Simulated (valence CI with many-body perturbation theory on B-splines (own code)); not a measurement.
Values are calculated unless marked as measured or tabulated.
Energy levels of Rn¹²⁺

Method: configuration interaction combined with many-body perturbation theory (CI+MBPT): six valence electrons over a frozen Dirac-Fock core [Xe] 4f14, radial functions for each j: 7 s, 7 p, 8 d, 6 f, 4 g, 1 h, with the one-electron correlation potential Σ1 (screened to all orders), the two-electron term Σ2, the three-electron term Σ3, Breit, model QED; selected single and double excitations, second order for the rest, scaled by the run's own slope (own B-spline code, finite nucleus).

No measured spectrum was set against this ion. As an estimate, terms of the open shell hold to 2 to 4 % of their energy, and close levels can change places. Core correlation moves these levels by up to 2500 cm⁻¹, and in measured spectra 5 to 20 % of such shifts remained as error; rates that hang on mixing are uncertain with them. Not all symmetries were solved, so the list stops early. Among the levels kept, up to 870 cm⁻¹ of a level comes from second order outside the variational space, and about a tenth of that is noise between levels of different J, which matters for small intervals. Only levels of the ground parity were solved; by the run's estimate the other parity begins above the list, which can be wrong where configurations are misplaced.

Levels 1 to 7 of 7, with energies above the lowest level, (5d3/2^4 5d5/2^2) J=4. "Leading %" is the weight of the configuration and term that name the level; weights of strongly mixed levels are sums over their largest components and can fall short. In the jj column 3d3/2^4 stands for four electrons in 3d with j = 3/2.

```tsv
No.	Configuration	Term	J	E (cm⁻¹)	Leading %	Second component	Leading jj
1	5d6	5D	4	0.0	50	33 % 5d6 3F	5d3/2^4 5d5/2^2 (86 %)
2	5d6	3P	2	9912	41	24 % 5d6 5D	5d3/2^4 5d5/2^2 (89 %)
3	5d6	3P	0	27501	39	37 % 5d6 5D	5d3/2^4 5d5/2^2 (68 %)
4	5d6	5D	3	31231	76	14 % 5d6 3F	5d3/2^3 5d5/2^3 (89 %)
5	5d6	5D	1	37490	62	25 % 5d6 3P	5d3/2^3 5d5/2^3 (90 %)
6	5d6	5D	4	38076	33	24 % 5d6 3H	5d3/2^3 5d5/2^3 (85 %)
7	5d6	3G	5	48576	57	42 % 5d6 3H	5d3/2^3 5d5/2^3 (98 %)
```

The ionisation energy to 5d5 6S_5/2 of the next ion comes out as 241.53 eV (NIST: 240 ± 3 eV (theoretical)). All 7 levels together are meant to be complete up to 49449 cm⁻¹.

The calculation behind this needed 47 min (wall time) on one thread of Intel Xeon at 2.3 GHz. The host was shared with other jobs, which can slow a run.
